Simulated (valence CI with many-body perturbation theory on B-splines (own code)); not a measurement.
**Hyperfine factors and g values of Mc LXXXII**

Computed by relativistic CI+MBPT: six valence electrons over a frozen Dirac-Fock core [Ar] 3d10, radial functions for each j: 9 s, 9 p, 8 d, 6 f, 3 g, 1 h, with the one-electron correlation potential Σ1 (screened to all orders), the two-electron term Σ2, the three-electron term Σ3, Breit, model QED; selected single and double excitations, second order for the rest, scaled by the run's own slope (own B-spline code, finite nucleus).

No measured spectrum was set against this ion. As an estimate, large intervals hold to a few tenths of a per cent, small ones and those within an open d or f shell to about a per cent. Among the levels kept, up to 740 cm⁻¹ of a level comes from second order outside the variational space, and about a tenth of that is noise between levels of different J, which matters for small intervals. The start configuration was taken from a lighter ion of the sequence.

A/g_I is the dipole constant over the nuclear g factor μ/I (μ in nuclear magnetons, uniformly magnetised nucleus), B/Q the quadrupole constant per barn. Both hold the static response of the core; the bare values leave it out. Large factors of s and p1/2 electrons are usually good to 5 to 10 %; those of open d and f shells near neutrality can be off by tens of per cent, and small factors of p3/2, d and f electrons come from cancelling terms and can be off by a factor of two or in sign, in half-filled shells by more. B is blank for J = 1/2, where it vanishes, and for nearly pure S terms. Energies count from the lowest level. Levels with J = 0 are left out.

Levels are named by their leading jj configuration (3d3/2^4 stands for four electrons in 3d with j = 3/2), which in mixed levels can hold well under half, so a name can repeat and another be missing.

```csv
Level,E (eV),g,A/g_I (MHz),A/g_I bare,B/Q (MHz/b),B/Q bare
(4s^2 4p1/2^2 4p3/2^2) J=2,0.0,1.321,324000,311000,26600,26000
(4s^2 4p1/2^2 4p3/2 4d3/2) J=2,311.2,1.044,251000,244000,-7760,-7580
(4s^2 4p1/2^2 4p3/2 4d3/2) J=1,318.9,1.070,246000,240000,-376000,-369000
(4s^2 4p1/2^2 4p3/2 4d3/2) J=3,319.1,1.062,249000,243000,931000,913000
(4s^2 4p1/2^2 4p3/2 4d5/2) J=4,505.5,1.238,158000,154000,910000,889000
(4s^2 4p1/2^2 4p3/2 4d5/2) J=2,515.2,1.209,84600,84000,-529000,-517000
(4s^2 4p1/2^2 4p3/2 4d5/2) J=3,533.1,1.216,138000,134000,-92800,-91100
(4s^2 4p1/2^2 4p3/2 4d5/2) J=1,540.7,1.069,-140000,-129000,114000,111000
(4s^2 4p1/2^2 4d3/2^2) J=2,628.7,0.773,177000,178000,549,509
(4s^2 4p1/2^2 4d3/2 4d5/2) J=3,828.7,1.061,96100,96800,5740,4540
(4s^2 4p1/2^2 4d3/2 4d5/2) J=4,831.1,1.030,114000,114000,411000,402000
(4s^2 4p1/2^2 4d3/2 4d5/2) J=2,836.7,1.124,70100,70900,-119000,-118000
(4s^2 4p1/2^2 4d3/2 4d5/2) J=1,842.7,1.492,-26700,-26200,48300,47100
(4s^2 4p1/2^2 4p3/2 4f5/2) J=3,855.8,0.984,113000,113000,-158000,-157000
(4s^2 4p1/2^2 4p3/2 4f5/2) J=2,861.2,0.920,59200,63100,-503000,-493000
(4s^2 4p1/2^2 4p3/2 4f5/2) J=1,864.1,0.482,-186000,-166000,85800,82700
(4s^2 4p1/2^2 4p3/2 4f5/2) J=4,873.4,1.050,132000,131000,623000,606000
(4s^2 4p1/2^2 4p3/2 4f7/2) J=5,922.0,1.188,111000,108000,809000,783000
(4s^2 4p1/2^2 4p3/2 4f7/2) J=3,922.6,1.138,20200,22200,-633000,-624000
(4s^2 4p1/2^2 4p3/2 4f7/2) J=4,924.6,1.154,81400,80200,-228000,-230000
(4s^2 4p1/2^2 4p3/2 4f7/2) J=2,937.2,1.037,-129000,-120000,232000,222000
(4s^2 4p1/2^2 4d5/2^2) J=4,1043.8,1.178,61800,62300,98500,95600
(4s^2 4p1/2^2 4d5/2^2) J=2,1048.7,1.187,59100,59700,-64800,-62900
(4s^2 4p1/2 4p3/2^3) J=1,1104.5,1.488,-2560000,-2510000,-402000,-393000
(4s^2 4p1/2 4p3/2^3) J=2,1111.7,1.147,3220000,3140000,-831000,-813000
(4s^2 4p1/2^2 4d3/2 4f5/2) J=4,1159.1,0.820,87700,91500,180000,173000
(4s^2 4p1/2^2 4d3/2 4f5/2) J=2,1166.1,0.823,47500,52600,-102000,-102000
(4s^2 4p1/2^2 4d3/2 4f5/2) J=3,1179.6,0.816,74000,78100,-25500,-27900
(4s^2 4p1/2^2 4d3/2 4f5/2) J=1,1190.8,0.877,-74900,-65400,21800,20200
(4s^2 4p1/2^2 4d3/2 4f7/2) J=4,1234.1,1.058,51000,52700,-46000,-52000
(4s^2 4p1/2^2 4d3/2 4f7/2) J=3,1240.0,1.136,20200,22300,-118000,-121000
(4s^2 4p1/2^2 4d3/2 4f7/2) J=5,1243.5,1.028,66100,67700,169000,158000
(4s^2 4p1/2^2 4d3/2 4f7/2) J=2,1247.2,1.301,-58100,-55400,53800,47800
```

Cost: the calculation behind this took 9.6 min of wall time on one thread of Intel Xeon at 2.3 GHz. The host was shared, so the time is rough.
